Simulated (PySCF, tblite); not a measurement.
Isomers of C6H9NO2S. Computed with GFN2-xTB (tblite): harmonic, unscaled wavenumbers at the GFN2-xTB geometry, gas phase. Errors from tens to a few hundred cm⁻¹ against measured bands are possible. One conformer each.

Electronic energies: PBE0/pcSseg-1 single points on the GFN2-xTB geometries (PySCF, gas phase).

| SMILES | electronic energy, lowest = 0 (kcal/mol) |
| --- | --- |
| C=NC1=CCCS(=O)(=O)C1 | 84.9 |
| C=NC1=CCS(=O)(=O)CC1 | 87.6 |
| [H]/N=C\C1=CCCCS1(=O)=O | 83.5 |
| C=NC1=C(C)CS(=O)(=O)C1 | 82.3 |
| C=NCC1=CCS(=O)(=O)C1 | 90.3 |
| NC(=O)[C@@H]1CC(=O)CCS1 | 0.0 |
| C/C=N/C1=CCS(=O)(=O)C1 | 81.2 |

**Question.** How do GFN2-xTB zero-point energies change the relative energies?

**Answer.** 
```tsv
SMILES	ZPE (kcal/mol)	of it from modes above 1550 cm⁻¹	electronic (kcal/mol)	with ZPE, lowest = 0 (kcal/mol)	lowest mode (cm⁻¹)	rings
NC(=O)[C@@H]1CC(=O)CCS1	91.4	44.9	0.0	0.0	48	1
C/C=N/C1=CCS(=O)(=O)C1	89.4	43.6	81.2	79.3	40	1
C=NC1=C(C)CS(=O)(=O)C1	89.2	43.6	82.3	80.1	49	1
[H]/N=C\C1=CCCCS1(=O)=O	90.9	43.8	83.5	83.1	53	1
C=NC1=CCCS(=O)(=O)C1	90.0	43.5	84.9	83.5	34	1
C=NC1=CCS(=O)(=O)CC1	90.1	43.6	87.6	86.3	36	1
C=NCC1=CCS(=O)(=O)C1	89.5	43.4	90.3	88.5	30	1
```

The zero-point energies span 2.2 kcal/mol, from `C=NC1=C(C)CS(=O)(=O)C1` to `NC(=O)[C@@H]1CC(=O)CCS1`. The order is unchanged.

**Question.** And how do the electronic energies of GFN2-xTB itself compare?

**Answer.** `NC(=O)[C@@H]1CC(=O)CCS1` 0.0; `C/C=N/C1=CCS(=O)(=O)C1` 32.1; `C=NC1=C(C)CS(=O)(=O)C1` 34.3; `[H]/N=C\C1=CCCCS1(=O)=O` 43.2; `C=NC1=CCCS(=O)(=O)C1` 39.9; `C=NC1=CCS(=O)(=O)CC1` 38.9; `C=NCC1=CCS(=O)(=O)C1` 42.8 kcal/mol, lowest = 0. Against the energies above, taken from the same isomer `NC(=O)[C@@H]1CC(=O)CCS1`, the largest difference is 49.1 kcal/mol.

**Question.** What do entropy and thermal enthalpy add at 298.15 K and 1 bar (rigid rotor, harmonic oscillator, one conformer each)?

**Answer.** 
```tsv
SMILES	point group	symmetry number	S (cal/(mol K))	H − H(0) (kcal/mol)	ZPE + H − H(0) − TS (kcal/mol)
NC(=O)[C@@H]1CC(=O)CCS1	C1	1	99.5	7.00	68.7
C/C=N/C1=CCS(=O)(=O)C1	C1	1	101.3	7.23	66.4
C=NC1=C(C)CS(=O)(=O)C1	C1	1	100.9	7.26	66.4
[H]/N=C\C1=CCCCS1(=O)=O	C1	1	98.6	6.93	68.5
C=NC1=CCCS(=O)(=O)C1	C1	1	98.4	6.89	67.6
C=NC1=CCS(=O)(=O)CC1	C1	1	98.0	6.85	67.8
C=NCC1=CCS(=O)(=O)C1	C1	1	101.8	7.06	66.2
```

Wall time of the runs with 19 atoms in the input: PBE0/pcSseg-1 NMR shielding in PySCF (7 runs), 46 s to 2.1 min each. They ran on one thread of various Arm Neoverse and Intel Xeon processors. The times give a sense of scale. The hosts were shared, so the times are rough.
